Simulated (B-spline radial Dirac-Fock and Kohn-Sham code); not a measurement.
**Run log: Db**

ΔSCF core binding energies without Breit or QED terms, calculated with a radial finite-basis atomic code. Keys: rel is the Hamiltonian (dirac, or spin-free x2c and nr, where L3 and M5 stand for the whole 2p and 3d shells), method is hf or an exchange,correlation pair (spin-unpolarised, also for the hole states), nuc the nuclear model, radius_factor scales its radius, rmax is the box in bohr, h the logarithmic mesh step, order the B-spline order, points the quadrature points per cell, c_factor scales the speed of light, and damp, ndamp, maxit and tol steer the iteration. The run stops when the commutator error falls below 10·tol·max(1, Z/10), or the numerical noise floor, and the energy has settled to about 1e-8 Ha; the virial ratio is −V/T.

Input (task.json):

```json
{"items": [{"Z": 105, "q": 0, "cfg": [[1, 0, 2], [2, 0, 2], [2, 1, 6], [3, 0, 2], [3, 1, 6], [3, 2, 10], [4, 0, 2], [4, 1, 6], [4, 2, 10], [4, 3, 14], [5, 0, 2], [5, 1, 6], [5, 2, 10], [5, 3, 14], [6, 0, 2], [6, 1, 6], [6, 2, 3], [7, 0, 2]], "A": 268, "rrms": 5.9599, "do": "settings", "holes": ["K", "L3", "M5"],
  "settings": [{"rel": "dirac", "method": "rpbe,pbe", "nuc": "fermi", "radius_factor": 1.0, "rmax": 45.0, "h": 0.22, "order": 8, "points": 10, "c_factor": 1.0, "maxit": 60, "damp": 0.0, "ndamp": 3, "tol": 1e-08}]}]}
```

Command: `python xray2_run.py task.json out`

Ground-state iterations:

```
iter   energy (Ha)        error
   1   -39715.42553592  4.24e+00
   2   -39716.60187768  4.07e-01
   3   -39712.78096390  4.52e-01
   4   -39566.49451670  1.22e+00
   5   -39638.04321983  1.87e+00
   6   -39700.89145807  8.25e-01
   7   -39719.74021348  9.77e-02
   8   -39720.14073458  3.37e-02
   9   -39720.18449267  2.08e-02
  10   -39720.21417760  7.29e-03
  11   -39720.21764324  3.48e-04
  12   -39720.21765007  2.77e-05
  13   -39720.21765010  2.73e-06
  14   -39720.21765010  4.00e-07
```

The ground state converged in 14 iterations, with total energy -39720.21765 Ha, virial ratio 1.74766 and highest orbital energy -2.49 eV. ΔSCF binding energies: K (1s) 162057.8 eV, L3 (2p3/2) 23419.1 eV, M5 (3d5/2) 5131.0 eV.
